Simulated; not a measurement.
Ionisation ladder of einsteinium, from Es66+ to Es87+. Each ion is in the ground configuration listed by NIST, and IE = E(next ion) - E(this ion). All-electron calculation, non-relativistic Kohn-Sham, PBE, spin-polarised, spherical densities, point nucleus; open shells are filled with parallel spins first (spin-orbit coupling, left out, can overturn this in heavy ions); relativity is left out, which matters for an element this heavy. Program: a radial shooting solver on a logarithmic mesh with Libxc functionals.

| species | configuration | IE, Delta-SCF (eV) | <r> HOMO (bohr) | IE, NIST (eV) | kind | error (eV) |
|---|---|---|---|---|---|---|
| Es66+ | [Ar] 3d10 4s2 4p3 | 4600.4 | 0.288 | 4700 | theory | -99.6 |
| Es67+ | [Ar] 3d10 4s2 4p2 | 4677.8 | 0.287 | 5260 | theory | -582.2 |
| Es68+ | [Ar] 3d10 4s2 4p1 | 4754.2 | 0.286 | 5350 | theory | -595.8 |
| Es69+ | [Ar] 3d10 4s2 | 4956.4 | 0.291 | 5600 | theory | -643.6 |
| Es70+ | [Ar] 3d10 4s1 | 5039.5 | 0.290 | 5690 | theory | -650.5 |
| Es71+ | [Ar] 3d10 | 8986.2 | 0.125 | 8960 | theory | +26.2 |
| Es72+ | [Ar] 3d9 | 9167.5 | 0.124 | 9140 | theory | +27.5 |
| Es73+ | [Ar] 3d8 | 9349.6 | 0.124 | 9330 | theory | +19.6 |
| Es74+ | [Ar] 3d7 | 9532.0 | 0.123 | 9530 | theory | +2.0 |
| Es75+ | [Ar] 3d6 | 9714.7 | 0.122 | 9720 | theory | -5.3 |
| Es76+ | [Ar] 3d5 | 9951.0 | 0.122 | 9910 | theory | +41.0 |
| Es77+ | [Ar] 3d4 | 10140.0 | 0.121 | 10400 | theory | -260.0 |
| Es78+ | [Ar] 3d3 | 10329.5 | 0.120 | 10590 | theory | -260.5 |
| Es79+ | [Ar] 3d2 | 10519.5 | 0.120 | 10810 | theory | -290.5 |
| Es80+ | [Ar] 3d1 | 10709.5 | 0.119 | 11010 | theory | -300.5 |
| Es81+ | [Ar] | 11225.3 | 0.139 | 11570 | theory | -344.7 |
| Es82+ | [Ne] 3s2 3p5 | 11385.3 | 0.138 | 11740 | theory | -354.7 |
| Es83+ | [Ne] 3s2 3p4 | 11542.5 | 0.138 | 11930 | theory | -387.5 |
| Es84+ | [Ne] 3s2 3p3 | 11750.4 | 0.137 | 12110 | theory | -359.6 |
| Es85+ | [Ne] 3s2 3p2 | 11913.0 | 0.137 | 13810 | theory | -1897.0 |
| Es86+ | [Ne] 3s2 3p1 | 12072.6 | 0.137 | 14030 | theory | -1957.4 |
| Es87+ | [Ne] 3s2 | 12403.2 | 0.145 | 14460 | theory | -2056.8 |

Reference values: NIST Atomic Spectra Database (exp. = measured, semi-emp. = semi-empirical, theory = theoretical value adopted there). The ionisation energy per charge of the ion left behind rises most, in proportion, at Es71+ ([Ar] 3d10), from 70.979 to 124.81 eV. Relativity is left out here, which matters for elements this heavy. Open shells are spherical and high-spin; term and fine-structure splittings are not resolved.

Time and hardware: 23 timed runs behind this needed 0.11 to 0.21 s of wall time each (median 0.14 s), on one thread (processor not recorded).
